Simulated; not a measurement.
Consider the ligand exchange at the Al–N bond: `C[N](C)[AlH][F]` + HBr → `[F][AlH][Br]` + `CNC`.

Program: an electronic-structure code. Geometries: PBE0-D4/def2-TZVP. ΔE: electronic, gas phase. CCSD(T)/CBS is the MP2 limit (def2-TZVPP, def2-QZVPP) plus CCSD(T) − MP2 in def2-TZVPP, frozen cores. DFT in def2-TZVPP. HSE06 is defined as in plane-wave codes. For Br outer-core shells are correlated without core-valence functions, which leaves a few kJ/mol of doubt a bond. Scalar relativity is left out up to krypton. One conformer a species, not always the lowest.

| level | ΔE (kJ/mol) |
| --- | --- |
| r2SCAN0-D4 | -73.0 |
| HSE06 | -74.8 |

(1) What does CCSD(T)/CBS give? (Best estimate.)

Largest T1 diagnostic among the species: 0.012.

Results:

(1) The program gave: -69.5 kJ/mol. The listed levels differ from it by -3.5, -5.3 kJ/mol.

Leaving LDA and LC-ωPBE aside and taking each functional with its dispersion term where it has one, the values, not all of them listed here, spread over 15.0 kJ/mol, from PBE-QIDH to BLYP-D4. LDA lies +12.4 kJ/mol from PBE without D4. The D4 term adds +6.0 kJ/mol with B3LYP and +3.4 kJ/mol with PBE0; it sums over pairs of atoms, weighted by their polarisabilities, and B3LYP, whose exchange is more repulsive, gets the larger term.

B3LYP here is the variant with VWN-RPA as its local correlation; programs differ in this.

CCSD(T)/CBS has its own doubt, a few kJ/mol and more with outer-core shells, so smaller differences from it don't rank the levels.

Wall-clock times of runs on species here (2 to 12 atoms): LC-wPBE/def2-TZVPP single point, 0.55 s on 2 threads; PBE0-D4/def2-TZVP vibrational analysis (4 runs), 3.5 s to 2.2 min each on 2 to 4 threads. They ran on AMD EPYC 7R13 or Arm Neoverse V2 (where recorded). Some hosts were shared, so the times are rough. The program was a development build.
